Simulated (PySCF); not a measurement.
Species: C₈H₉OP.
Atom-mapped SMILES: `[CH:1]#[C:2][P:3]([CH2:4][CH3:5])[c:6]1[cH:7][cH:8][o:9][cH:10]1`

Geometry (GFN2-xTB, Å), atoms numbered from 1 in this order:
```
atom  x, y, z in Å
C1    -1.5187    2.6596    0.3019
C2    -1.0442    1.6614   -0.1725
P3    -0.4937    0.2309   -1.0551
C4    -1.1768   -1.0533    0.1275
C5    -2.6923   -1.1462    0.0264
C6     1.2166    0.2067   -0.4380
C7     2.1825   -0.8061   -0.7066
C8     3.3270   -0.4030   -0.0984
O9     3.1499    0.7804    0.5138
C10    1.8759    1.1452    0.3033
H11   -1.9023    3.5231    0.7633
H12   -0.8718   -0.7990    1.1466
H13   -0.7203   -2.0114   -0.1378
H14   -3.0746   -1.8979    0.7145
H15   -2.9940   -1.4172   -0.9835
H16   -3.1475   -0.1887    0.2727
H17    2.0298   -1.7026   -1.2725
H18    4.2988   -0.8505   -0.0294
H19    1.5458    2.0777    0.7161
```

NICS = −σ at a ghost point: NICS(0) at the centroid of the ring atoms, NICS(1) 1 Å to either side along the normal of their mean plane, zz for the tensor component along that normal. Level: GIAO PBE0/pcSseg-1 (PySCF, non-relativistic, gas phase) on the GFN2-xTB geometry, one conformer.

Ring bond lengths (Å), with Mayer bond orders in brackets: C6–C7 1.425 (1.25), C7–C8 1.357 (1.61), C8–O9 1.344 (1.08), O9–C10 1.342 (1.08), C10–C6 1.366 (1.60).

What do the NICS probes read (ppm)?

| ring | type | NICS(0) | NICS(1), two faces | NICS(1)zz, two faces | rms pucker (Å) | centre to ring atoms, mean (Å) |
| --- | --- | --- | --- | --- | --- | --- |
| C6–C7–C8–O9–C10 | 5-membered ring with O; formal bonds all aromatic | -11.6 | -10.3 / -10.3 | -26.5 / -25.6 | 0.00 | 1.16 |

What do they say, and how far can they be read as aromaticity?

- C6–C7–C8–O9–C10: mean NICS(1)zz -26.1 ppm, shielded. The ring is flat and has no four-coordinate atom; by the NICS criterion it is aromatic.

What does the geometric index give? Use HOMA with the parameters of Krygowski (1993).

- C6–C7–C8–O9–C10: HOMA 0.47; the largest term is that of C8–O9, α(R − Ropt)² = 0.98.

At the first NICS(1) probe listed for ring C6–C7–C8–O9–C10, 1 Å off the ring, what do the in-plane components average?

The isotropic value is a third of the trace: (3 × -10.3 − (-26.5))/2 = -2.2 ppm.

Give the inner angles of the rings and the Hirshfeld charges of the ring atoms.

- C6–C7–C8–O9–C10: C6 105.3° (-0.091 e), C7 106.0° (-0.093 e), C8 110.8° (+0.006 e), O9 107.0° (-0.060 e), C10 110.9° (+0.004 e); sum 540.0° against 540° for a flat convex ring.

The PBE0/pcSseg-1 NMR shielding run behind this (19 atoms in its input) took 48 s of wall time on one thread of Arm Neoverse V1, with a peak memory of 1.1 GiB. The machine was shared with other jobs.
